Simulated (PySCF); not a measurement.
H6AlP (SMILES P.[AlH3]), singlet, at a GFN2-xTB geometry (such geometries of metal compounds can be far from the true shape). Base run: PBE/6-31G (PySCF).

PySCF was given this input:
```python
from pyscf import gto, scf, dft, solvent

mol = gto.Mole()
mol.atom = '''
    Al    0.55326020    1.01887753    0.71778948
    H     1.56267141   -0.06604583    1.26732492
    H     1.03340680    1.93587076   -0.45521414
    H    -0.62532286    1.46549649    1.64008998
    P    -0.51058897   -0.80591906   -0.61411169
    H     0.58135661   -1.33626371   -1.27722723
    H    -1.43998354   -1.26896666   -1.53279049
    H    -0.64567660   -1.88671303    0.23822923
'''
mol.basis = '6-31g'
mol.verbose = 4
mol.build()

mf = dft.RKS(mol)
mf.xc = 'pbe'
mf.kernel()
mf.analyze()
```

Variants of this job, named by their change:

| change | ΔE vs base (kcal/mol) | dipole (D) | HOMO-LUMO gap (eV) |
|---|---|---|---|
| base | 0.000 | 4.32 | 5.47 |
| model = ddCOSMO; solvent = water | -6.16 | 5.40 | 6.01 |
| model = IEF-PCM; solvent = methanol | -7.61 | 5.57 | 6.14 |
| model = SS(V)PE; solvent = water | -7.65 | 5.57 | 6.14 |
| model = COSMO; solvent = water | -7.79 | 5.60 | 6.15 |
| model = C-PCM; solvent = water | -7.85 | 5.61 | 6.15 |
| model = IEF-PCM; solvent = water; r_probe = 0.5 | -4.31 | 5.16 | 5.88 |
| model = IEF-PCM; solvent = water; vdw_scale = 1.1 | -9.51 | 5.72 | 6.25 |
| model = IEF-PCM; solvent = chloroform | -5.66 | 5.25 | 6.00 |
| model = IEF-PCM; solvent = water; vdw_scale = 1.0 | -12.21 | 5.79 | 6.36 |
| model = IEF-PCM; solvent = 2-propanol | -7.36 | 5.53 | 6.12 |
| model = IEF-PCM; solvent = water | -7.82 | 5.61 | 6.15 |

The base is the gas phase, so ΔE is the electrostatic part of solvation at a fixed geometry, without cavity and dispersion terms.
